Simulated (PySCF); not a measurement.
# Levels along the 31-electron series

One electron added to the closed shell [Ar] 3d10 4s2: EOM-EA-CCSD calculated with PySCF 2.14, two-component X2C-1e with screened spin-orbit coupling, each ion in its own even-tempered basis, [Ar] frozen, the virtual space cut to natural spinors and corrected at second order; no Breit or QED terms. Binding energy of 4p1/2 and energies of the other levels above it, in eV.

```tsv
ion	4p1/2 binding	4p3/2 − 4p1/2	NIST ionisation energy
Md⁷⁰⁺	5685.0	530.52	5680 ± 60 (t)
No⁷¹⁺	5854.9	560.64	5850 ± 60 (t)
Lr⁷²⁺	6028.6	592.59	6030 ± 70 (t)
Rf⁷³⁺	6206.1	626.29	6200 ± 90 (t)
```

Each ion has its own basis, which adds noise of up to about 0.1 % of the binding energies along the series.

The 4p interval goes from 530.5 to 626.3 eV, as Z to the power 5.67; a hydrogen-like ion gives 4, and the power is higher where the screened charge Z − σ still grows faster than Z or where Zα is large.

NIST values marked (s) are semi-empirical, (t) theoretical.

Timing: 4 timed runs behind this took 12 to 27 s of wall time each, on one thread of Arm Neoverse V1 or Arm Neoverse V2. The hosts were shared with other jobs, which can slow a run. Work shared with other runs, such as the integrals, isn't counted.
